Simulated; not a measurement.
Cf0.1+, 97.9 electrons, occupied as [Hg] 5f10 6p5.9 7s2 (fractional occupations, a model configuration). All-electron calculation, Dirac Kohn-Sham, PBE, spin-unpolarised, spherical densities, finite nucleus; open shells are shared between the two j in proportion to 2j + 1; Fermi nuclear charge, rms radius 5.84 fm (estimated from 0.836 A^(1/3) + 0.57 fm). Program: a radial shooting solver on a logarithmic mesh with Libxc functionals.

Normalised radial functions P(r) = r R(r) (large component), r in bohr:

```
   r/bohr * 6p3/2, o 5f7/2 (the largest magnitude, 0.961, reaches the edge; | marks zero, & curves that meet)
0.0006014                             &
0.0008282                             &
 0.001141                             &
 0.001571                             &
  0.00218                             &
 0.003003                             &
 0.004135                             o*
 0.005695                             o*
 0.007842                             o*
   0.0108                             o *
  0.01487                             o  *
  0.02048                             o   *
  0.02843                             o    *
  0.03916                             |o  *
  0.05392                             |&
  0.07426                         *   |  o
   0.1023                       *     |     o
   0.1408                          *  |          o
   0.1939                             |    *        o
   0.2671                             |        *  o
   0.3708                            *| o
   0.5106                o*           |
   0.7031    o                *       |
   0.9683  o                          |         *
    1.333        o                    |                       *
    1.836               o             |                      *
    2.529                      o      |            *
    3.483                          o  |    *
    4.835                            o|*
    6.658                             &
    9.169                             &
    12.63                             &
```

6p3/2: eigenvalue -22.184 eV, 4 radial nodes at r = 0.0576, 0.161, 0.365, 0.816 bohr, <r> = 1.74 bohr, 90 % of the charge inside 2.54 bohr. 5f7/2: eigenvalue -4.239 eV, 1 radial node at r = 0.388 bohr, <r> = 1.23 bohr, 90 % of the charge inside 2.01 bohr.

Cost: the calculation behind this needed 0.19 s (wall time) on one thread (processor not recorded).
